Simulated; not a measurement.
A set of 12 reactions (isomerisation), with CCSD(T)/CBS values in kJ/mol:

```tsv
reaction	ΔE
`C=C1CCC1=C` → `C1=C[C@H]2C[C@H]2C1`	-60.8
`C[SiH2][SnH2][SH]` → `[SiH3][CH2][SnH2][SH]`	35.0
`[CH3][Al]([F])[NH][SiH3]` → `FC[SiH2][NH][AlH2]`	287.7
`[AlH2][B]([SiH3])O[SiH3]` → `[BH2][Al]([SiH3])[O][SiH3]`	-59.0
`CNC(N)[SiH3]` → `CC(N)[SiH2]N`	-148.9
`[F][AlH][SiH2]Cl` → `[F][Al]([SiH3])[Cl]`	-84.7
`C=[C](O)[GaH2]` → `[CH2]1O[CH2][GaH]1`	69.6
`C=C[CH2][GeH2][F]` → `[F][GeH]1[CH2]C[CH2]1`	-17.9
`CB(N)Br` → `CNBBr`	78.1
`[CH3][Al]([NH2])[CH]=O` → `[CH3][AlH][C](=N)O`	91.1
`C[C](=N)[SnH3]` → `N/C=[CH]/[SnH3]`	-3.7
`N[SiH]([SiH3])O[SiH3]` → `N[Si](O)([SiH3])[SiH3]`	111.0
```

Gas-phase electronic energies from the program, PBE0-D4/def2-TZVP geometries. CCSD(T)/CBS adds triple-zeta CCSD(T) − MP2 to the extrapolated MP2 energy (def2 sets, frozen cores). DFT in def2-TZVPP. B3LYP here is the variant with VWN-RPA as its local correlation; programs differ in this. Elements past krypton have def2 core potentials. For Br, Ga, Ge, Sn outer-core shells are correlated without core-valence functions, which leaves a few kJ/mol of doubt a bond. Scalar relativity is left out up to krypton. Each species was taken in one conformer, which may not be the lowest. Close contacts that the SMILES don't draw, and that count in the energies: Al···F 2.01 Å in `FC[SiH2][NH][AlH2]`; Ga···O 2.46 Å in `[CH2]1O[CH2][GaH]1`.

(1) Give the mean, mean absolute and largest difference (level minus CCSD(T)/CBS, kJ/mol) for: PBE-D4, B3LYP-D4, ωB97X-V, ωB97M-V, B2PLYP, r2SCAN, PBE0, B3LYP, HF/def2-TZVPP, SCS-MP2/def2-TZVPP, CCSD(T)/def2-TZVPP, HF/def2-QZVPP, MP2/CBS(def2), CCSD/CBS(def2). (Estimate.)

The largest T1 diagnostic in the set is 0.014, for `[AlH2][B]([SiH3])O[SiH3]` (customary mark 0.02).

CCSD(T)/CBS is a level of theory with its own doubt, and the functionals carry their triple-zeta basis error, so these figures describe this set and don't rank the functionals.

## Answers

(1) The calculation gave: 
```json
{"level": "PBE-D4", "mean": "-0.5", "mean absolute": "10.9", "largest": "-29.4"}
{"level": "B3LYP-D4", "mean": "4.1", "mean absolute": "6.0", "largest": "20.2"}
{"level": "ωB97X-V", "mean": "-2.9", "mean absolute": "5.8", "largest": "-14.9"}
{"level": "ωB97M-V", "mean": "-0.4", "mean absolute": "3.6", "largest": "-10.3"}
{"level": "B2PLYP", "mean": "2.5", "mean absolute": "3.9", "largest": "10.1"}
{"level": "r2SCAN", "mean": "-0.3", "mean absolute": "4.5", "largest": "9.9"}
{"level": "PBE0", "mean": "-2.8", "mean absolute": "8.2", "largest": "-18.1"}
{"level": "B3LYP", "mean": "4.5", "mean absolute": "6.3", "largest": "22.7"}
{"level": "HF/def2-TZVPP", "mean": "5.2", "mean absolute": "12.3", "largest": "31.1"}
{"level": "SCS-MP2/def2-TZVPP", "mean": "0.1", "mean absolute": "3.7", "largest": "13.2"}
{"level": "CCSD(T)/def2-TZVPP", "mean": "0.0", "mean absolute": "1.8", "largest": "4.5"}
{"level": "HF/def2-QZVPP", "mean": "5.6", "mean absolute": "12.7", "largest": "33.7"}
{"level": "MP2/CBS(def2)", "mean": "-1.8", "mean absolute": "6.3", "largest": "-16.1"}
{"level": "CCSD/CBS(def2)", "mean": "0.1", "mean absolute": "2.0", "largest": "-6.5"}
```

Wall-clock times of runs on species here (7 to 15 atoms): PBE-D4/def2-TZVPP single point (24 runs), 1.6 to 6 s each on 2 to 4 threads, plus one NVIDIA H100 GPU for 2 of the runs; B3LYP-D4/def2-TZVPP single point (24 runs), 2.1 to 11 s each on 2 to 4 threads, plus one NVIDIA H100 GPU for 2 of the runs; wB97X-V/def2-TZVPP single point (24 runs), 2.6 to 18 s each on 2 to 4 threads, plus one NVIDIA H100 GPU for 2 of the runs; wB97M-V/def2-TZVPP single point (24 runs), 3.3 to 26 s each on 2 to 4 threads, plus one NVIDIA H100 GPU for 2 of the runs; PBE0-D4/def2-TZVP relaxation (24 runs), 15 s to 1.7 min each on 2 to 4 threads, plus one NVIDIA H100 GPU for 2 of the runs; CCSD(T)/def2-TZVPP single point (24 runs), 4 s to 24 min each on 2 to 4 threads, plus one NVIDIA H100 GPU for 2 of the runs. They ran on various AMD EPYC, Arm Neoverse and Intel Xeon processors (where recorded). Some hosts and some GPUs were shared, and the program was a development build.
